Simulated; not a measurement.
## A barrier at the coupled-cluster level

Start structure (Si₂NH₉Cl₂O, singlet), relaxed at PBE0-D4/def2-TZVP:

```xyz
15
angstrom
Si -1.4090 -0.0879 -0.3191
Si 0.2402 -1.7454 -0.2926
Cl -1.5761 1.1351 1.3865
Cl -2.9477 -1.4884 0.2388
H -2.0987 0.4271 -1.5213
H 0.8908 1.3103 -0.2520
N 0.1184 1.3349 -0.9238
H 2.2073 0.2037 1.7794
O 1.6924 0.9644 1.5002
H 0.4434 -2.1647 1.1211
H -0.2003 -2.9160 -1.0925
H 1.5592 -1.2859 -0.8248
H -0.2609 2.2757 -0.9399
H 0.4801 1.1220 -1.8475
H 0.8610 0.9151 1.9876
```

The step: Si₂H₄Cl₂ ([SiH3][SiH]([Cl])[Cl]) + H₂O + NH₃ → SiNH₃Cl₂ ([NH2][SiH]([Cl])[Cl]) + SiH₄ + H₂O; bonds formed: Si2–H8, H6–O9; dative contacts that become bonds: Si1–N7; bonds broken: Si1–Si2, H6–N7, H8–O9. Program: an electronic-structure code. Basis: def2-TZVPP and def2-QZVPP. Cores are frozen in the correlated methods. Extrapolation: Hartree–Fock as exp(−7.88 √X), correlation as X^−2.97. Energies below are by CCSD(T) at an estimated basis limit (MP2 extrapolated from triple and quadruple zeta, plus CCSD(T) − MP2 in triple zeta).

Problem. What are the electronic barrier and the energy of the step, from the start structure to the end structure? (An estimate is asked for; the value comes from the calculation.)

Solution. The calculation gives: Barrier 45.81 kcal/mol; step energy -11.20 kcal/mol (downhill); reverse barrier, their difference, 57.00 kcal/mol. Barrier and step energy count from the start structure, the reverse barrier from the end structure.

The saddle point: One imaginary mode of 1137i cm⁻¹.
```json
{"pair": "Si1–N7", "start (Å)": "2.17", "saddle (Å)": "1.80", "end (Å)": "1.71"}
{"pair": "Si2–H8", "start (Å)": "3.46", "saddle (Å)": "2.01", "end (Å)": "1.48"}
{"pair": "H6–O9", "start (Å)": "1.96", "saddle (Å)": "1.20", "end (Å)": "0.97"}
{"pair": "Si1–Si2", "start (Å)": "2.34", "saddle (Å)": "3.01", "end (Å)": "4.51"}
{"pair": "H6–N7", "start (Å)": "1.02", "saddle (Å)": "1.30", "end (Å)": "2.04"}
{"pair": "H8–O9", "start (Å)": "0.96", "saddle (Å)": "1.12", "end (Å)": "2.94"}
```

Zero-point energy (harmonic, PBE0-D4): ZPE is 63.30 kcal/mol at the start and 58.78 kcal/mol at the saddle, so the barrier goes from 45.81 to 41.29 kcal/mol.

The T1 diagnostic stays at or below 0.012.

Labels in which every atom is bracketed show which atoms are joined, not bond orders.

For scale, one of the runs: CCSD(T)/def2-TZVPP, 356 basis functions, launched by `dft run in.yaml --threads 5 --pin off --events-out ev --progress --plain --max-ram 66560MiB --backend cuda --devices 0, --max-vram 37GiB`. Hardware: 5 CPU threads of an AMD EPYC 7R13 and a share of one NVIDIA H100, shared host. Wall time 23 s; peak host memory 0.85 GiB.
